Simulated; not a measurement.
Reaction (formal exchange of groups at a B–C bond): `C=CB(C)[SiH3]` + `CCN` → `CB(C)[SiH3]` + `C=CCN`

Program: an electronic-structure code. Geometries: PBE0-D4/def2-TZVP. ΔE: electronic, gas phase. CBS: MP2 limit from def2 TZ/QZ plus the TZ coupled-cluster correction, frozen cores. Functionals use def2-TZVPP. One conformer a species, not always the lowest.

`C=CB(C)[SiH3]`:

```xyz
14

C     0.111    1.979   -1.245
C    -0.057    1.393   -0.055
B    -0.111   -0.145    0.108
C    -0.598   -1.091   -1.036
Si    0.504   -0.968    1.858
H     0.131    1.402   -2.164
H     0.262    3.050   -1.352
H    -0.038    2.039    0.822
H    -0.688   -0.630   -2.023
H    -1.608   -1.418   -0.745
H    -0.016   -2.013   -1.117
H     1.953   -1.311    1.736
H     0.368   -0.051    3.027
H    -0.212   -2.236    2.185
```

`CCN`:

Cartesian coordinates in Å:
```
C -0.409 0.033 0.991
C -0.378 -0.068 -0.526
N 0.939 0.002 -1.138
H -1.432 -0.027 1.376
H 0.020 0.981 1.329
H 0.169 -0.776 1.448
H -0.990 0.729 -0.961
H -0.843 -1.007 -0.842
H 1.531 -0.741 -0.784
H 1.394 0.874 -0.894
```

`CB(C)[SiH3]`:

Cartesian coordinates in Å:
```
C -0.893 -0.372 -1.333
B 0.065 0.041 -0.172
C 1.499 0.576 -0.476
Si -0.579 -0.172 1.743
H -1.645 -1.125 -1.086
H -1.458 0.548 -1.561
H -0.380 -0.649 -2.259
H 1.858 1.342 0.215
H 2.167 -0.288 -0.320
H 1.653 0.904 -1.508
H -0.462 -1.613 2.124
H 0.194 0.615 2.746
H -2.019 0.192 1.886
```

`C=CCN`:

```xyz
11

C    -0.453   -0.743    1.645
C    -0.405    0.157    0.676
C    -0.037   -0.129   -0.742
N     1.075    0.714   -1.171
H    -0.748   -0.478    2.654
H    -0.199   -1.783    1.463
H    -0.662    1.192    0.899
H    -0.939   -0.006   -1.365
H     0.268   -1.176   -0.831
H     1.274    0.559   -2.152
H     0.826    1.692   -1.077
```

| species | r2SCAN energy (Eh) |
| --- | --- |
| `C=CB(C)[SiH3]` | -433.97612 |
| `CCN` | -135.14136 |
| `CB(C)[SiH3]` | -395.90582 |
| `C=CCN` | -173.20796 |

Q: Work out ΔE.

A: ΔE = (-395.90582) + (-173.20796) − (-433.97612) − (-135.14136) = 0.00370 Eh = +9.7 kJ/mol. CCSD(T)/CBS gives +11.0 kJ/mol.

Largest T1 diagnostic among the species: 0.012.

Wall times of runs on species here (10 to 14 atoms): PBE0-D4/def2-TZVPP single point (4 runs), 1.2 to 3.4 s each; PBE0-D4/def2-TZVP relaxation (4 runs), 7.5 to 63 s each; CCSD(T)/def2-TZVPP single point (4 runs), 19 s to 3.4 min each; PBE0-D4/def2-TZVP vibrational analysis (3 runs), 47 s to 1.8 min each. They ran on 2 to 4 threads of Arm Neoverse V1 or Arm Neoverse V2 (where recorded). Some hosts were shared, so the times are rough. The program was a development build.
